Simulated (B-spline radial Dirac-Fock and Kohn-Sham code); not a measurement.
Compton profile of Hs⁴⁺

System: Hs⁴⁺, configuration [Rn] 5f14 6d4 (predicted ground configuration).

The run's input, task.json:

```json
{"items": [{
  "Z": 108,
  "q": 4,
  "cfg": [[1, 0, 2], [2, 0, 2], [2, 1, 6], [3, 0, 2], [3, 1, 6], [3, 2, 10], [4, 0, 2], [4, 1, 6], [4, 2, 10], [4, 3, 14], [5, 0, 2], [5, 1, 6], [5, 2, 10], [5, 3, 14], [6, 0, 2], [6, 1, 6], [6, 2, 4]],
  "A": 269,
  "rrms": 5.9666,
  "do": ["scatter"],
  "s": [0.0, 0.07, 0.09, 0.11, 0.13, 0.16, 0.2, 0.24, 0.3, 0.36, 0.45, 0.55, 0.67, 0.82, 1.01, 1.24, 1.52, 1.87, 2.29, 2.8, 3.44, 4.22, 5.17],
  "pz": [0, 0.1, 0.2, 0.3, 0.4, 0.5, 0.6, 0.8, 1.0, 1.2, 1.4, 1.6, 1.8, 2.0, 2.5, 3.0, 4.0, 5.0, 7.0, 10.0, 15.0, 20.0, 30.0, 40.0, 60.0, 100.0],
  "hv_scatter": [5000, 8047.8, 17479.3, 20000, 30000, 50000, 200000, 500000]
}]}
```

Run with: `python xray_run.py task.json out`

Level of theory: the impulse approximation on Dirac-Fock orbitals of the configuration average with a finite nucleus; a radial finite-basis atomic code. pz is in atomic units of momentum; subshell profiles are per electron, for a selection of subshells; open shells are spread over both j values by their weights.

| pz | J total | J 2p3/2 | J 4f7/2 | J 5s1/2 | J 6d5/2 |
| --- | --- | --- | --- | --- | --- |
| 0 | 9.338 | 0.0126 | 0.0361 | 0.168 | 0.304 |
| 0.2 | 9.312 | 0.0126 | 0.0361 | 0.167 | 0.304 |
| 0.3 | 9.277 | 0.0126 | 0.0361 | 0.166 | 0.304 |
| 0.4 | 9.225 | 0.0126 | 0.0361 | 0.164 | 0.303 |
| 0.5 | 9.152 | 0.0126 | 0.0361 | 0.162 | 0.302 |
| 0.6 | 9.053 | 0.0126 | 0.0361 | 0.159 | 0.299 |
| 0.8 | 8.769 | 0.0126 | 0.0361 | 0.152 | 0.285 |
| 1 | 8.366 | 0.0126 | 0.0361 | 0.143 | 0.258 |
| 1.2 | 7.876 | 0.0126 | 0.0361 | 0.133 | 0.218 |
| 1.4 | 7.353 | 0.0126 | 0.0361 | 0.122 | 0.173 |
| 1.6 | 6.849 | 0.0126 | 0.0361 | 0.111 | 0.129 |
| 1.8 | 6.400 | 0.0126 | 0.0361 | 0.0998 | 0.0910 |
| 2 | 6.021 | 0.0126 | 0.0361 | 0.0886 | 0.0614 |
| 2.5 | 5.325 | 0.0126 | 0.0361 | 0.0633 | 0.0208 |
| 3 | 4.807 | 0.0126 | 0.0361 | 0.0438 | 0.00897 |
| 4 | 3.816 | 0.0126 | 0.0360 | 0.0239 | 0.00703 |
| 5 | 2.929 | 0.0126 | 0.0357 | 0.0201 | 0.00532 |
| 7 | 1.929 | 0.0126 | 0.0338 | 0.0172 | 0.00128 |
| 10 | 1.300 | 0.0125 | 0.0268 | 0.00518 | 0.000587 |
| 15 | 0.6948 | 0.0120 | 0.0125 | 0.00271 | 0.000209 |
| 20 | 0.4059 | 0.0110 | 0.00457 | 0.00117 | 5.41e-05 |
| 30 | 0.1693 | 0.00811 | 0.000540 | 0.000268 | 4.00e-05 |
| 40 | 0.08432 | 0.00513 | 7.30e-05 | 0.000193 | 1.61e-05 |
| 60 | 0.02873 | 0.00168 | 2.46e-06 | 2.34e-05 | 1.75e-06 |
| 100 | 0.007422 | 0.000182 | < 1e-6 | 7.63e-06 | < 1e-6 |

J(0) = 9.338. The 6p3/2 subshell gives the largest part, 13 %.

Mean momentum ⟨p⟩ by subshell (a.u.): 1s1/2 159, 2s1/2 56.1, 2p1/2 71.7, 2p3/2 50.1, 3s1/2 26.6, 3p1/2 31.5, 3p3/2 25.1, 3d3/2 30.1, 3d5/2 28.6, 4s1/2 14.3, 4p1/2 16.2, 4p3/2 13.6, 4d3/2 15.4, 4d5/2 14.7, 4f5/2 16.5, 4f7/2 16.2, 5s1/2 7.61, 5p1/2 8.25, 5p3/2 7.01, 5d3/2 7.33, 5d5/2 7.01, 5f5/2 6.51, 5f7/2 6.34, 6s1/2 3.44, 6p1/2 3.57, 6p3/2 2.85, 6d3/2 2.49, 6d5/2 2.35.

Values without a named source are computed, but for edge energies of neutral atoms, which are taken from tables.
